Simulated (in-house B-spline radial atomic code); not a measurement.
The outermost shell (largest non-relativistic mean radius) with and without relativity; Dirac values are averaged over j. Computed with a radial B-spline atomic code at the basis-set limit: non-relativistic Hartree-Fock and Dirac-Hartree-Fock, averages of the configuration (point nuclei without relativity, finite nuclei with it).

```csv
ion,configuration,outermost shell,radius non-relativistic (bohr),radius Dirac (bohr),radius change (%),level non-relativistic (eV),level Dirac (eV),spin-orbit splitting (eV)
V3+,[Ar] 3d2,3d,1.1635,1.168,0.39192,-46.080,-45.83,0.072111
Zn3+,[Ar] 3d9,?,?,?,?,?,?,?
I3+,[Kr] 4d10 5s2 5p2,5p,2.1599,2.1349,-1.1599,-38.745,-39.026,1.414
Pr3+,[Xe] 4f2,5p,1.7176,1.6889,-1.6685,-52.224,-52.953,3.3279
Nd3+,[Xe] 4f3,5p,1.6865,1.6554,-1.8403,-53.213,-54.078,3.592
Gd3+,[Xe] 4f7,?,?,?,?,?,?,?
Ac3+,[Xe] 4f14 5d10 6s2 6p6,6p,1.9921,1.9205,-3.5924,-45.547,-46.936,7.7046
Md3+,[Rn] 5f12,6p,1.6434,1.5146,-7.839,-55.944,-62.447,18.447
```

Fill in the row of Zn3+.

outermost shell: 3d; radius non-relativistic (bohr): 0.80648; radius Dirac (bohr): 0.80966; radius change (%): 0.39523; level non-relativistic (eV): -63.245; level Dirac (eV): -62.793; spin-orbit splitting (eV): 0.43749.

Fill in the row of Gd3+.

outermost shell: 5p; radius non-relativistic (bohr): 1.579; radius Dirac (bohr): 1.5397; radius change (%): -2.4938; level non-relativistic (eV): -56.864; level Dirac (eV): -58.28; spin-orbit splitting (eV): 4.7707.

Which member changes most?

Mendelevium (Md3+): its 6p shell contracts by 7.8 %.

Timing: 16 timed runs behind this took 0.04 to 2.2 s of wall time each (median 0.7 s), on one thread (processor not recorded).
